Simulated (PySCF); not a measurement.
Stationary points of AtCl₅

These are results of B3LYP in PySCF with At def2-SVP with ECP60, Cl def2-SVP; scalar-relativistic core potentials, no spin–orbit coupling; density-fitted integrals, not measurements.

Relaxations began from a few typed shapes. The search is not exhaustive: other isomers or separated fragments can lie lower, and high-lying points may rest on an excited occupation.

Question: Which is the lowest minimum found?
A. singlet C4v: At–Cl 2.531 Å, At–Cl 2.557 Å (×4); Cl–At–Cl 88.8° (×4), Cl–At–Cl 98.5° (×4), Cl–At–Cl 163.1° (×2)
B. singlet D3h: At–Cl 2.556 Å (×5); Cl–At–Cl 90.0° (×6), Cl–At–Cl 120.0° (×3), Cl–At–Cl 180.0°

Answer: B. The others lie at 0.5 (singlet C4v) kJ/mol above it.

Counting electrons, astatine keeps 2 of its valence electrons outside its bonds, so the VSEPR class is AX5E1 and the expected shape is square pyramidal (C4v). The calculation gives D3h instead.

For the lowest minimum: with an element this heavy the missing spin–orbit coupling can shift these numbers.

Of two timed runs behind this (inputs of 6 atoms), the shorter took 44 s of wall time and the longer 50 s, on 4 threads of Arm Neoverse V2 (where recorded). Some hosts were shared with other jobs, which can slow a run.
